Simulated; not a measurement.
Cn, 112 electrons, occupied as [Hg] 5f14 6p5 6d10 7s2 7p1 (a chosen configuration; the ground configuration is not known).

All-electron calculation, scalar-relativistic Kohn-Sham, PBE, spin-polarised, spherical densities, point nucleus; open shells are filled with parallel spins first (spin-orbit coupling, left out, can overturn this in heavy ions). Program: a radial shooting solver on a logarithmic mesh with Libxc functionals.

Energy parts (hartree):
| part | energy |
|---|---|
| total | -47067.8668 |
| kinetic | 63572.3602 |
| electron-nucleus | -126656.8202 |
| Hartree | 16701.2251 |
| exchange-correlation | -684.6319 |

Orbitals (lengths in bohr, moments of r in powers of bohr):
orbital  occ.  eigenvalue (hartree)      <r^4>   <1/r>       <r>      <r^2>
1s up       1             -7122.273  6.052e-08   192.6  0.009712  0.0001383
1s down     1             -7122.270  6.052e-08   192.6  0.009712  0.0001383
2s up       1             -1450.661  7.372e-06   45.24   0.04088   0.002015
2s down     1             -1450.659  7.372e-06   45.24   0.04088   0.002015
2p up       3             -1079.929  9.218e-06   31.37   0.04156   0.002131
2p down     3             -1079.926  9.218e-06   31.37   0.04156   0.002131
3s up       1             -388.4333  0.0002642   16.00    0.1070    0.01317
3s down     1             -388.4312  0.0002642   16.00    0.1070    0.01317
3p up       3             -289.7855  0.0004018   12.28    0.1173    0.01601
3p down     3             -289.7834  0.0004018   12.28    0.1173    0.01601
3d up       5             -231.8728  0.0003248   11.04    0.1083    0.01369
3d down     5             -231.8707  0.0003248   11.04    0.1083    0.01369
4s up       1             -110.9017   0.004945   6.961    0.2284    0.05892
4s down     1             -110.8986   0.004945   6.961    0.2284    0.05892
4p up       3             -79.09113   0.008213   5.580    0.2578    0.07544
4p down     3             -79.08803   0.008212   5.580    0.2578    0.07544
4d up       5             -57.05874    0.01001   4.989    0.2663    0.08142
4d down     5             -57.05543    0.01000   4.989    0.2663    0.08142
4f up       7             -36.60119   0.009103   4.628    0.2528    0.07363
4f down     7             -36.59804   0.009102   4.628    0.2528    0.07362
5s up       1             -28.80342    0.07167   3.286    0.4511     0.2275
5s down     1             -28.79702    0.07167   3.286    0.4511     0.2275
5p up       3             -18.26046     0.1339   2.657    0.5247     0.3088
5p down     3             -18.25486     0.1338   2.657    0.5247     0.3087
5d up       5             -10.24953     0.2301   2.268    0.5921     0.3968
5d down     5             -10.24240     0.2295   2.269    0.5918     0.3964
5f up       7              -2.92425     0.5656   1.831    0.7081     0.5826
5f down     7              -2.91125     0.5622   1.833    0.7071     0.5809
6s up       1              -5.30697      1.242   1.493    0.9201     0.9425
6s down     1              -5.27995      1.240   1.495    0.9195     0.9415
6p up       3              -2.47466      3.248   1.138     1.157      1.498
6p down     2              -2.44427      3.270   1.137     1.158      1.502
6d up       5              -0.46711      17.90  0.7796     1.664      3.209
6d down     5              -0.44509      18.03  0.7764     1.668      3.225
7s up       1              -0.46179      58.31  0.5498     2.326      6.122
7s down     1              -0.44568      57.09  0.5520     2.317      6.067
7p up       1              -0.08760      718.3  0.3097     4.084      19.67

The highest occupied level is 7p up at -2.384 eV. The density falls to 0.001 e/bohr^3 at r = 4.61 bohr.

Run time: the calculation behind this took 0.35 s of wall time on one thread (processor not recorded).
